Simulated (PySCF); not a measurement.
# Correlation energy of Si(2+) (silicon, charge +2)

[Ne] 3p2, high-spin 3P determinant (an excited configuration). Computed with PySCF 2.14 in dyall-av2z, with the non-relativistic Hamiltonian (point nucleus). Frozen: [Ne]; 2 electrons correlated; the 15 highest virtual orbitals of each spin left out.

With two correlated electrons CCSD is exact within the correlated space (frozen core and kept virtual orbitals).

```csv
level,correlation energy (mhartree)
CCSD,-8.28
```

Diagnostics: T1 = 0.00025, D1 = 0.0004, largest double amplitude 0.057.

Cost of the coupled-cluster step: of the order of 0.26 core-seconds, for 2 correlated electrons.
